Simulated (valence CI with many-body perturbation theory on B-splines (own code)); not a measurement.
# Sg LXVII: magnetic and hyperfine properties of the levels

Computed by relativistic CI+MBPT: four valence electrons over a frozen Dirac-Fock core [Kr], a basis of 9 s, 9 p, 10 d, 8 f, 5 g, 3 h, 1 i functions for each j, with the one-electron correlation potential Σ1, the two-electron term Σ2, the three-electron term Σ3, Breit, model QED; selected CI, second order for the rest (own B-spline code, finite nucleus).

The last digits are not significant, and no measured levels were compared; by estimate large intervals hold to a few tenths of a per cent, small ones and those within an open d or f shell to about a per cent. The list stops below the first excitations out of the core. Only levels of the ground parity were solved; by the run's estimate the other parity begins above the list, which can be wrong where configurations are misplaced.

A/g_I is the dipole constant over the nuclear g factor μ/I (μ in nuclear magnetons, uniformly magnetised nucleus), B/Q the quadrupole constant per barn. Both hold the static response of the core; the bare values leave it out. Large factors of s and p1/2 electrons are usually good to 5 to 10 %; those of open d and f shells near neutrality can be off by tens of per cent, and small factors of p3/2, d and f electrons come from cancelling terms and can be off by a factor of two or in sign, in half-filled shells by more. B is blank for J = 1/2, where it vanishes, and for nearly pure S terms. Energies count from the lowest level. Levels with J = 0 are left out.

Levels are named by their leading jj configuration (3d3/2^4 stands for four electrons in 3d with j = 3/2), which in mixed levels can hold well under half, so a name can repeat and another be missing.

| Level | E (cm⁻¹) | g | A/g_I (MHz) | A/g_I bare | B/Q (MHz/b) | B/Q bare |
| --- | --- | --- | --- | --- | --- | --- |
| (4d3/2^3 4d5/2) J=1 | 920860 | 1.491 | -18300 | -13800 | 18900 | 17900 |
| (4d3/2^3 4d5/2) J=4 | 986330 | 1.045 | 71600 | 72300 | -3660 | -4930 |
| (4d3/2^3 4d5/2) J=2 | 1007200 | 1.163 | 47900 | 49700 | 92300 | 89300 |
| (4d3/2^3 4d5/2) J=3 | 1021700 | 1.083 | 64600 | 65800 | 72100 | 69300 |

The calculation behind this took 2.4 min of wall time on one thread of Intel Xeon Platinum 8259CL (Skylake/Cascade Lake). The host was shared with other jobs, which can slow a run.
